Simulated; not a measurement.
CoCp(1,7-C2B9H11) (C7H16B9Co), relaxed as a singlet with RKS r2SCAN-D4/def2-SVP, starting from the GFN2-xTB geometry. Force threshold 0.03 eV/Å.

The restricted singlet is unstable towards broken spin symmetry in Hartree–Fock (as tested in another run); at r2SCAN-D4/def2-SVP this wasn't settled.

Start:

```xyz
33

B    -0.402   -1.138    2.576
B     0.964   -1.609    1.529
B     0.920    0.013    2.238
B    -1.754   -0.692    1.474
B     1.361   -0.195    0.532
B    -0.746    0.561    2.246
B    -1.188   -0.940   -0.184
B    -1.232    0.720    0.542
B    -0.676   -2.062    1.099
C    -0.821    1.138   -2.679
C     0.043    0.073   -3.011
C     1.375    0.473   -2.722
C     1.329    1.754   -2.163
C    -0.032    2.157   -2.104
C     0.326    1.035    1.012
C     0.392   -1.428   -0.066
Co    0.145    0.423   -0.958
H    -1.876    1.190   -2.887
H    -0.238   -0.824   -3.539
H     2.265   -0.085   -2.962
H     2.177    2.363   -1.895
H    -0.382    3.135   -1.814
H     0.693    2.057    1.047
H     0.806   -2.131   -0.785
H    -0.572   -1.608    3.640
H     1.792   -2.419    1.733
H     1.715    0.448    2.988
H    -2.886   -0.845    1.756
H     2.469   -0.009    0.172
H    -1.121    1.379    3.004
H    -1.884   -1.334   -1.050
H    -1.963    1.590    0.229
H    -0.998   -3.189    1.005
```

Estimate the energy that the relaxation releases and the steps that it takes.

36.6 kJ/mol, in 5 steps; 38 s on 2 threads of AMD EPYC 7R13 on a shared host and a share (18 GiB) of an NVIDIA H100 80GB HBM3. No frequencies were taken in this run, so the end may be a saddle point.

Does the start keep its bonding and symmetry?

By distances, no bond broke or formed. The bond that changes most is C12–Co17, from 2.15 to 2.07 Å (atoms count from 1). Point group Cs at the start, Cs at the end, both within 0.05 Å.

Predict the relaxed structure.


```xyz
33

B    -0.385   -1.104    2.500
B     0.983   -1.580    1.457
B     0.938    0.048    2.169
B    -1.751   -0.671    1.423
B     1.429   -0.168    0.474
B    -0.744    0.601    2.167
B    -1.220   -0.914   -0.263
B    -1.266    0.756    0.467
B    -0.671   -2.031    1.016
C    -0.843    1.117   -2.625
C     0.029    0.041   -2.974
C     1.371    0.425   -2.647
C     1.326    1.728   -2.078
C    -0.043    2.152   -2.053
C     0.340    1.065    0.945
C     0.408   -1.399   -0.132
Co    0.157    0.431   -0.976
H    -1.930    1.115   -2.706
H    -0.281   -0.924   -3.377
H     2.259   -0.199   -2.749
H     2.175    2.277   -1.669
H    -0.417    3.083   -1.628
H     0.701    2.095    0.999
H     0.818   -2.121   -0.844
H    -0.541   -1.584    3.589
H     1.821   -2.406    1.691
H     1.741    0.475    2.951
H    -2.898   -0.840    1.738
H     2.575    0.002    0.158
H    -1.117    1.420    2.959
H    -1.947   -1.349   -1.117
H    -2.030    1.644    0.191
H    -0.990   -3.186    0.945
```
Bond lengths: 17 × B–B 1.77 to 1.82 Å; 8 × B–C 1.70 to 1.71 Å; 7 × C–Co 2.03 to 2.07 Å; 5 × C–C 1.42 to 1.43 Å; 3 × B–Co 2.02 to 2.05 Å; 9 × B–H 1.20 Å; 7 × C–H 1.09 Å.
